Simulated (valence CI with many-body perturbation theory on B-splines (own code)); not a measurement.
# Mc XXXIV: calculated level list

Method: configuration interaction combined with many-body perturbation theory (CI+MBPT): four valence electrons over a frozen Dirac-Fock core [Xe] 4f14 5d10, radial functions for each j: 8 s, 8 p, 9 d, 9 f, 6 g, 3 h, 2 i, with the one-electron correlation potential Σ1 (screened to all orders), the two-electron term Σ2, the three-electron term Σ3, Breit, model QED; selected single and double excitations, second order for the rest, scaled by the run's own slope (own B-spline code, finite nucleus).

No measured spectrum was set against this ion. As an estimate, large intervals hold to a few tenths of a per cent, small ones and those within an open d or f shell to about a per cent. Core correlation moves these levels by up to 15000 cm⁻¹, and in measured spectra 5 to 20 % of such shifts remained as error; rates that hang on mixing are uncertain with them. The start configuration was taken from a lighter ion of the sequence.

Levels 1 to 45 of 65, with energies above the lowest level, (5f5/2^4) J=4. "Leading %" is the weight of the configuration and term that name the level; weights of strongly mixed levels are sums over their largest components and can fall short. In the jj column 3d3/2^4 stands for four electrons in 3d with j = 3/2. Lifetimes count E1, E2, E3, M1 and M2 decay at the calculated energies, and are blank where another channel may lead or the interval is too uncertain; long ones can be off by a factor of two.

```tsv
No.	Configuration	Term	J	E (cm⁻¹)	Leading %	g	Lifetime	Second component	Leading jj
1	5f⁴	⁵I	4	0.0	40	0.774		38 % 5f⁴ ³H	5f5/2^4 (94 %)
2	5f⁴	³F	2	21348	38	0.855	113 s	17 % 5f⁴ ³D	5f5/2^4 (98 %)
3	5f⁴	³P	0	68282	58		497 ms	30 % 5f⁴ ⁵D	5f5/2^4 (96 %)
4	5f⁴	⁵I	5	68776	69	0.944	83.4 μs	25 % 5f⁴ ³H	5f5/2^3 5f7/2 (96 %)
5	5f⁴	⁵I	4	81750	34	0.956	104 μs	20 % 5f⁴ ³G	5f5/2^3 5f7/2 (93 %)
6	5f⁴	⁵F	1	85632	60	0.257	187 μs	34 % 5f⁴ ³D	5f5/2^3 5f7/2 (98 %)
7	5f⁴	³K	6	89611	42	0.971	5.01 ms	31 % 5f⁴ ⁵I	5f5/2^3 5f7/2 (91 %)
8	5f⁴	³G	3	92953	44	0.958	254 μs	24 % 5f⁴ ⁵F	5f5/2^3 5f7/2 (98 %)
9	5f⁴	⁵G	2	93814	40	0.777	192 μs	16 % 5f⁴ ³D	5f5/2^3 5f7/2 (98 %)
10	5f⁴	³L	7	93949	37	0.986	826 ms	34 % 5f⁴ ³K	5f5/2^3 5f7/2 (96 %)
11	5f⁴	⁵G	3	96274	38	1.067	81.7 μs	31 % 5f⁴ ³F	5f5/2^3 5f7/2 (98 %)
12	5f⁴	³M	8	96930	34	0.998	4.68 s	26 % 5f⁴ ¹L	5f5/2^3 5f7/2 (98 %)
13	5f⁴	³P	2	102940	30	1.317	501 μs	21 % 5f⁴ ⁵S	5f5/2^3 5f7/2 (95 %)
14	5f⁴	³G	5	111790	24	1.055	793 μs	24 % 5f⁴ ³I	5f5/2^3 5f7/2 (95 %)
15	5f⁴	³F	4	123460	28	1.119	1.23 ms	23 % 5f⁴ ¹G	5f5/2^3 5f7/2 (93 %)
16	5f³6s	⁵I°	4	124840	64	0.682	46.6 μs	30 % 5f³6s ³H°	5f5/2^3 6s (96 %)
17	5f⁴	⁵D	1	132270	61	1.496	132 μs	38 % 5f⁴ ³P	5f5/2^3 5f7/2 (97 %)
18	5f³6s	⁵I°	5	138140	31	0.951	163 μs	26 % 5f³6s ³I°	5f5/2^3 6s (95 %)
19	5f⁴	⁵G	4	142000	23	1.096	498 μs	18 % 5f⁴ ³H	5f5/2^3 5f7/2 (82 %)
20	5f⁴	³H	6	145880	30	1.055	807 μs	23 % 5f⁴ ¹I	5f5/2^3 5f7/2 (88 %)
21	5f⁴	⁵I	6	151370	53	1.011	45.3 μs	30 % 5f⁴ ³K	5f5/2^2 5f7/2^2 (89 %)
22	5f⁴	³G	5	153540	26	1.125	740 μs	21 % 5f⁴ ³H	5f5/2^3 5f7/2 (77 %)
23	5f⁴	⁵D	2	154070	39	1.275	529 μs	14 % 5f⁴ ³F	5f5/2^3 5f7/2 (78 %)
24	5f⁴	⁵D	3	154180	25	1.156	985 μs	25 % 5f⁴ ³F	5f5/2^3 5f7/2 (82 %)
25	5f³6s	³D°	1	156670	44	0.428	1.83 μs	40 % 5f³6s ⁵F°	5f5/2^3 6s (95 %)
26	5f³6s	³D°	2	162170	30	1.156	2.24 μs	20 % 5f³6s ⁵F°	5f5/2^3 6s (96 %)
27	5f⁴	⁵I	7	162490	50	1.050	83.3 μs	34 % 5f⁴ ³L	5f5/2^2 5f7/2^2 (92 %)
28	5f⁴	³M	8	168330	39	1.065	95.2 μs	30 % 5f⁴ ³K	5f5/2^2 5f7/2^2 (95 %)
29	5f⁴	³H	4	168990	27	1.003	41.0 μs	20 % 5f⁴ ⁵F	5f5/2^2 5f7/2^2 (96 %)
30	5f⁴	³G	5	171120	18	1.074	57.1 μs	16 % 5f⁴ ⁵I	5f5/2^2 5f7/2^2 (92 %)
31	5f⁴	⁵F	2	172250	57	0.973	51.0 μs	32 % 5f⁴ ¹D	5f5/2^2 5f7/2^2 (97 %)
32	5f⁴	³G	3	173980	45	0.959	57.1 μs	27 % 5f⁴ ⁵F	5f5/2^2 5f7/2^2 (98 %)
33	5f³6s	⁵G°	2	174560	49	0.571	23.1 μs	33 % 5f³6s ³F°	5f5/2^3 6s (94 %)
34	5f⁴	³P	1	178360	62	1.014	77.9 μs	25 % 5f⁴ ⁵F	5f5/2^2 5f7/2^2 (98 %)
35	5f⁴	⁵S	2	179950	39	1.299	65.4 μs	23 % 5f⁴ ¹D	5f5/2^2 5f7/2^2 (91 %)
36	5f³6s	³F°	3	182700	25	1.045	4.59 μs	23 % 5f³6s ⁵G°	5f5/2^3 6s (93 %)
37	5f⁴	³M	9	183430	73	1.035	121 μs	27 % 5f⁴ ³L	5f5/2^2 5f7/2^2 (100 %)
38	5f⁴	³F	4	184230	42	1.203	80.5 μs	19 % 5f⁴ ⁵F	5f5/2^2 5f7/2^2 (95 %)
39	5f⁴	³L	8	185270	61	1.013	236 μs	33 % 5f⁴ ¹L	5f5/2^2 5f7/2^2 (98 %)
40	5f⁴	³P	0	187290	89		199 μs	10 % 5f⁴ ⁵D	5f5/2^2 5f7/2^2 (98 %)
41	5f⁴	³H	5	188350	41	1.041	100 μs	23 % 5f⁴ ³I	5f5/2^2 5f7/2^2 (92 %)
42	5f⁴	³F	2	188460	38	0.748	52.4 μs	27 % 5f⁴ ⁵G	5f5/2^2 5f7/2^2 (97 %)
43	5f⁴	³I	6	189850	48	1.033	138 μs	30 % 5f⁴ ³H	5f5/2^2 5f7/2^2 (97 %)
44	5f⁴	⁵G	4	192570	27	1.054	58.8 μs	20 % 5f⁴ ³G	5f5/2^2 5f7/2^2 (82 %)
45	5f⁴	³D	3	193370	37	1.130	127 μs	36 % 5f⁴ ³F	5f5/2^2 5f7/2^2 (90 %)
```

Where two levels of one J and parity lie close, their mixing, g and order are uncertain.

The ionisation energy to 5f³ ⁴I°9/2 of the next ion comes out as 981.34 eV. All 65 levels together are meant to be complete up to 231250 cm⁻¹.

The calculation behind this needed 7.1 min on one thread of Intel Xeon at 2.3 GHz. The host was shared with other jobs, which can slow a run.
